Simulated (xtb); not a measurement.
C$_{4}$H$_{6}$NO, charge -1, singlet, from a rough starting geometry (a state made from the parent by changing its charge); GFN2-xTB in xtb.

xtb was given this input:
```
$ xtb mol.xyz --gfn 2 --chrg -1 --opt vtight --json

# file mol.xyz
12

O      2.37771617    -0.99458091    -0.66499653
C      1.22360090    -0.71138306    -0.38614552
C      0.83377911     0.74521310     0.00246202
C     -0.61694076     0.56452695     0.57747806
C     -1.06597899    -0.76643641    -0.18806403
N      0.14186542    -1.46161957    -0.53096294
H      0.94973292     1.44795214    -0.81491534
H      1.47801172     1.04947253     0.79815371
H     -0.62349389     0.51078072     1.58622351
H     -1.28051358     1.45568508     0.29991025
H     -1.63798507    -0.49624278    -1.08441779
H     -1.67794985    -1.32998990     0.42835468
```

The log (banner, timings and long lists left out):

```
   ID    Z sym.   atoms
    1    8 O      1
    2    6 C      2-5
    3    7 N      6
    4    1 H      7-12

           -------------------------------------------------
          |                Calculation Setup                |
           -------------------------------------------------

           -------------------------------------------------
          |                 G F N 2 - x T B                 |
           -------------------------------------------------

          ...................................................
          :                      SETUP                      :
          :.................................................:
          :  # basis functions                  30          :
          :  # atomic orbitals                  30          :
          :  # shells                           18          :
          :  # electrons                        34          :
          :  max. iterations                   250          :
          :  Hamiltonian                  GFN2-xTB          :
          :  restarted?                      false          :
          :  GBSA solvation                  false          :
          :  PC potential                    false          :
          :  electronic temp.          300.0000000     K    :
          :  accuracy                    1.0000000          :
          :  -> integral cutoff          0.2500000E+02      :
          :  -> integral neglect         0.1000000E-07      :
          :  -> SCF convergence          0.1000000E-05 Eh   :
          :  -> wf. convergence          0.1000000E-03 e    :
          :  Broyden damping             0.4000000          :
          :  net charge                         -1          :
          :  unpaired electrons                  0          :
          ...................................................

 iter      E             dE          RMSdq      gap      omega  full diag
   1    -18.9824930 -0.189825E+02  0.401E+00    5.20       0.0  T
   2    -19.0302582 -0.477652E-01  0.192E+00    4.91       1.0  T
   3    -19.0308312 -0.572940E-03  0.968E-01    5.03       1.0  T
   4    -19.0309983 -0.167190E-03  0.230E-01    4.86       1.0  T
   5    -19.0314214 -0.423070E-03  0.844E-02    4.93       1.0  T
   6    -19.0314234 -0.201526E-05  0.256E-02    4.92       1.1  T
   7    -19.0314266 -0.315558E-05  0.795E-03    4.93       3.6  T
   8    -19.0314267 -0.735367E-07  0.326E-03    4.93       8.9  T
   9    -19.0314267 -0.190545E-07  0.114E-03    4.93      25.3  T
  10    -19.0314267 -0.172386E-08  0.494E-04    4.93      58.4  T
  11    -19.0314267 -0.865025E-09  0.835E-05    4.93     345.9  T

   *** convergence criteria satisfied after 11 iterations ***

         :::::::::::::::::::::::::::::::::::::::::::::::::::::
         ::                     SUMMARY                     ::
         :::::::::::::::::::::::::::::::::::::::::::::::::::::
         :: total energy             -18.806185309047 Eh    ::
         :: gradient norm              0.156386036699 Eh/a0 ::
         :: HOMO-LUMO gap              4.926201541409 eV    ::
         ::.................................................::
         :: SCC energy               -19.031421031041 Eh    ::
         :: -> isotropic ES            0.173676829098 Eh    ::
         :: -> anisotropic ES          0.009651806723 Eh    ::
         :: -> anisotropic XC          0.007493988204 Eh    ::
         :: -> dispersion             -0.008176023033 Eh    ::
         :: repulsion energy           0.225235721995 Eh    ::
         :: add. restraining           0.000000000000 Eh    ::
         :: total charge              -1.000000000000 e     ::
         :::::::::::::::::::::::::::::::::::::::::::::::::::::

      -----------------------------------------------------------
     |                   =====================                   |
     |                        A N C O P T                        |
     |                   =====================                   |
[...]
 * total energy  :   -18.8061853 Eh     change       -0.4181544E-11 Eh
 * total energy  :   -18.8204433 Eh     change       -0.1425801E-01 Eh
 * total energy  :   -18.8221289 Eh     change       -0.1685600E-02 Eh
 * total energy  :   -18.8223553 Eh     change       -0.2263643E-03 Eh
 * total energy  :   -18.8223678 Eh     change       -0.1249090E-04 Eh
 * total energy  :   -18.8223714 Eh     change       -0.3651124E-05 Eh
 * total energy  :   -18.8223721 Eh     change       -0.6605017E-06 Eh
 * total energy  :   -18.8223724 Eh     change       -0.3057591E-06 Eh
 * total energy  :   -18.8223725 Eh     change       -0.1253680E-06 Eh
 * total energy  :   -18.8223726 Eh     change       -0.1153978E-06 Eh
 * total energy  :   -18.8223727 Eh     change       -0.1031077E-06 Eh
 * total energy  :   -18.8223728 Eh     change       -0.6095948E-07 Eh
   *** GEOMETRY OPTIMIZATION CONVERGED AFTER 12 ITERATIONS ***
         :: total energy             -18.822372800102 Eh    ::
[...]
        21                          0.2688863               7.3168
        22                          0.2943280               8.0091
        23                          0.3044612               8.2848
        24                          0.3239796               8.8159
        25                          0.3670257               9.9873
        26                          0.3907147              10.6319
        27                          0.4340278              11.8105
        28                          0.4698809              12.7861
       ...                                ...                  ...
        30                          0.8359962              22.7486
      -------------------------------------------------------------
                  HL-Gap            0.1884113 Eh            5.1269 eV
             Fermi-level           -0.0496503 Eh           -1.3511 eV

     #   Z          covCN         q      C6AA      α(0)
     1   8 O        0.857    -0.599    26.094     6.849
     2   6 C        2.833     0.264    22.564     7.784
     3   6 C        3.816    -0.079    21.988     6.674
     4   6 C        3.813    -0.048    21.426     6.588
     5   6 C        3.829     0.054    19.645     6.307
     6   7 N        1.832    -0.450    32.829     8.491
     7   1 H        0.924    -0.017     3.377     2.874
     8   1 H        0.924    -0.017     3.366     2.869
     9   1 H        0.924    -0.014     3.308     2.844
    10   1 H        0.924    -0.026     3.548     2.946
    11   1 H        0.922    -0.036     3.769     3.036
    12   1 H        0.923    -0.032     3.679     3.000

 Mol. C6AA /au·bohr⁶  :       1638.670987
 Mol. C8AA /au·bohr⁸  :      35351.831163
 Mol. α(0) /au        :         60.260972

Wiberg/Mayer (AO) data.
largest (>0.10) Wiberg bond orders for each atom

 ---------------------------------------------------------------------------
     #   Z sym  total        # sym  WBO       # sym  WBO       # sym  WBO
 ---------------------------------------------------------------------------
     1   8 O    1.832 --     2 C    1.509     6 N    0.223
     2   6 C    3.958 --     6 N    1.522     1 O    1.509     3 C    0.879
     3   6 C    3.968 --     4 C    1.021     8 H    0.980     7 H    0.976
                             2 C    0.879
     4   6 C    3.994 --     3 C    1.021     9 H    0.985    10 H    0.982
                             5 C    0.969
     5   6 C    3.994 --     6 N    1.052    12 H    0.971     4 C    0.969
                            11 H    0.966
     6   7 N    2.895 --     2 C    1.522     5 C    1.052     1 O    0.223
     7   1 H    1.000 --     3 C    0.976
     8   1 H    1.000 --     3 C    0.980
     9   1 H    1.000 --     4 C    0.985
    10   1 H    0.999 --     4 C    0.982
    11   1 H    0.999 --     5 C    0.966
    12   1 H    0.999 --     5 C    0.971
 ---------------------------------------------------------------------------

Topologies differ in total number of bonds
Writing topology from bond orders to xtbtopo.mol

molecular dipole:
                 x           y           z       tot (Debye)
 q only:       -2.175       1.736       0.923
   full:       -2.496       2.354       1.149       9.196
molecular quadrupole (traceless):
                xx          xy          yy          xz          yz          zz
 q only:       -8.088       6.460       0.926       4.604      -3.759       7.162
  q+dip:       -8.992       8.168      -0.236       5.801      -5.488       9.227
   full:       -8.831       7.948      -0.588       5.660      -5.543       9.419

optimized geometry written to: xtbopt.xyz

           -------------------------------------------------
          | TOTAL ENERGY              -18.822372800102 Eh   |
          | GRADIENT NORM               0.000049317597 Eh/α |
          | HOMO-LUMO GAP               5.126932645800 eV   |
           -------------------------------------------------

normal termination of xtb
```
